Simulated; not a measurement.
These are the eigenvalues of the occupied orbitals of an atom or ion with whole-number occupations (hartree). Calculated with a radial shooting solver on a logarithmic mesh with Libxc functionals: Dirac Kohn-Sham, PBE, spin-unpolarised, spherical densities, point nucleus.

| orbital | eigenvalue |
|---|---|
| 1s1/2 | -4225.227 |
| 2s1/2 | -1003.046 |
| 2p1/2 | -980.9116 |
| 2p3/2 | -857.2778 |

Which element is it, and in what charge state? The configuration may be excited. Open shells, if any, are shared by 2j + 1.

Answer. Z = 89, actinium, charge +79: Ac79+ in [Ne]. The list shows which subshells hold electrons but not how many an open one holds; the 1s level, -4225.2 hartree, gives Z - s = 91.9 by -(Z - s)^2/2, which with screening and relativity narrows Z to a few neighbours, and the depths of the outer levels then fix element, charge and occupations together.

Run time: the run behind this needed 0.05 s on one thread (processor not recorded).
